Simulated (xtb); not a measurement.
ClO, doublet, geometry from GFN2-xTB.

The xtb input:
```
$ xtb coord --gfn 2 --uhf 1 --json

# file coord
$coord
     -0.0000000000      -0.0000000000      -0.9312881391  cl
      0.0000000000       0.0000000000       1.9789873192  o
$end
```

Q: What does this run give for the partial charges in atom order, total energy, dipole moment?

A: 
```json
{
 "partial_charges_in_atom_order": "Cl1 0.30, O2 -0.30",
 "total_energy": "-8.474432 Ha",
 "dipole_moment": "2.15 D"
}
```
